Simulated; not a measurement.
A set of 12 reactions (atomization), with CCSD(T)/CBS values in kJ/mol:

```tsv
reaction	ΔE
`C/C=C/CCl` → 4 C• + Cl• + 7 H•	4748.8
`[SiH2]1[SiH2][SiH2][GeH2][GeH2][SiH2]1` → 2 Ge• + 12 H• + 4 Si•	5176.7
`NB(F)S` → B• + F• + 3 H• + N• + S•	2684.1
`C=C(O)[SiH2]C=O` → 3 C• + 6 H• + 2 O• + Si•	4734.0
`N#[C][In]([F])[Cl]` → C• + Cl• + F• + In• + N•	1859.0
`C=C(C)NC=N` → 4 C• + 8 H• + 2 N•	5681.8
`[CH3][Al]([CH3])[N]=C=O` → Al• + 3 C• + 6 H• + N• + O•	4940.4
`C=C([SiH3])S` → 2 C• + 6 H• + S• + Si•	3489.3
`CNC(C)C` → 4 C• + 11 H• + N•	6118.5
`CC#[N+][Au-][N](C)C` → Au• + 4 C• + 9 H• + 2 N•	6107.6
`CO[Si]F` → C• + F• + 3 H• + O• + Si•	2775.6
`F[CH2][GaH][SiH2]Cl` → C• + Cl• + F• + Ga• + 5 H• + Si•	3064.0
```

Gas-phase electronic energies from the program, PBE0-D4/def2-TZVP geometries. CBS: MP2 limit from def2 TZ/QZ plus the TZ coupled-cluster correction, frozen cores. Small cases extrapolate CCSD(T) itself. DFT in def2-TZVPP. B3LYP here is the variant with VWN-RPA as its local correlation; programs differ in this. No spin–orbit coupling; open shells (•) take unrestricted orbitals. Spin–orbit coupling would lower the free atoms: a little for Al, B, C, Cl, F, O, S, Si; clearly for Ga, Ge; strongly for In. def2 core potentials past Kr. Bonds to Au, Ga, Ge, In are less sure, by a few kJ/mol each and by 10 to 20 or more in all where they break to atoms, as the def2 sets lack core-valence functions. Scalar relativity is left out up to krypton. Each species was taken in one conformer, which may not be the lowest.

Q: Give the mean, mean absolute and largest difference (level minus CCSD(T)/CBS, kJ/mol) for: PBE-D4, PBE0-D4, B3LYP-D4, ωB97X-V, ωB97M-V, PBE, r2SCAN, PBE0, B3LYP, CCSD/def2-TZVPP, HF/def2-QZVPP, MP2/def2-QZVPP, SCS-MP2/def2-QZVPP, HF/CBS(def2). (Best estimate.)

A: Computed: 
| level | mean | mean absolute | largest |
| --- | --- | --- | --- |
| PBE-D4 | 94.0 | 106.9 | 216.6 |
| PBE0-D4 | 9.6 | 32.1 | 77.1 |
| B3LYP-D4 | -1.1 | 21.4 | 52.7 |
| ωB97X-V | 14.1 | 16.7 | 46.7 |
| ωB97M-V | 8.8 | 21.3 | -54.7 |
| PBE | 68.7 | 92.8 | 188.5 |
| r2SCAN | 3.8 | 14.7 | 39.2 |
| PBE0 | -12.0 | 32.3 | -124.1 |
| B3LYP | -42.0 | 43.4 | -153.8 |
| CCSD/def2-TZVPP | -182.6 | 182.6 | -286.5 |
| HF/def2-QZVPP | -1194.7 | 1194.7 | -1874.9 |
| MP2/def2-QZVPP | 21.7 | 46.2 | -122.7 |
| SCS-MP2/def2-QZVPP | 12.8 | 24.2 | -62.9 |
| HF/CBS(def2) | -1193.7 | 1193.7 | -1873.4 |

The largest T1 diagnostic in the set is 0.018, for Al• (customary mark 0.045).

CCSD(T)/CBS is a level of theory with its own doubt, and the functionals carry their triple-zeta basis error, so these figures describe this set and don't rank the functionals.

Wall-clock times of runs on species here (5 to 18 atoms): PBE-D4/def2-TZVPP single point (12 runs), 1.4 to 3.9 s each on 2 to 6 threads, plus one NVIDIA H100 GPU for 2 of the runs; B97M-V/def2-TZVPP single point (10 runs), 2.3 to 14 s each on 2 to 6 threads, plus one NVIDIA H100 GPU for 2 of the runs; MP2/def2-QZVPP single point (11 runs), 6.5 to 40 s each on 2 to 6 threads, plus one NVIDIA H100 GPU for 2 of the runs; PBE0-D4/def2-TZVP vibrational analysis (9 runs), 46 s to 4.7 min each on 2 to 4 threads, plus one NVIDIA H100 GPU for one of the runs. They ran on various AMD EPYC and Arm Neoverse processors (where recorded). Some hosts and some GPUs were shared with other jobs. The program was a development build.
